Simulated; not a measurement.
Question: These are the eigenvalues of the occupied orbitals of an atom or ion with whole-number occupations (eV). Method: scalar-relativistic Kohn-Sham, exchange-only LDA, spin-polarised, spherical densities, point nucleus; computed with a radial shooting solver on a logarithmic mesh with Libxc functionals.

1s up: -115495.7
1s down: -115495.3
2s up: -23561.89
2s down: -23554.55
2p up: -20063.59
2p down: -20057.14
3s up: -7746.155
3s down: -7741.021
3p up: -6766.963
3p down: -6761.430
3d up: -5926.880
3d down: -5919.957
4s up: -3524.641
4s down: -3507.050
4p up: -3168.532
4p down: -3151.223
4d up: -2836.298

Which element is it, and in what charge state? The configuration may be excited. Open shells, if any, are filled with parallel spins first.

Answer: Z = 91, protactinium, charge +50: Pa50+ in [Kr] 4d5. The list shows which subshells hold electrons but not how many an open one holds; the 1s level, -4244.4 hartree, gives Z - s = 92.1 by -(Z - s)^2/2, which with screening and relativity narrows Z to a few neighbours, and the depths of the outer levels then fix element, charge and occupations together.

The run behind this took 0.2 s (wall time) on one thread (processor not recorded).
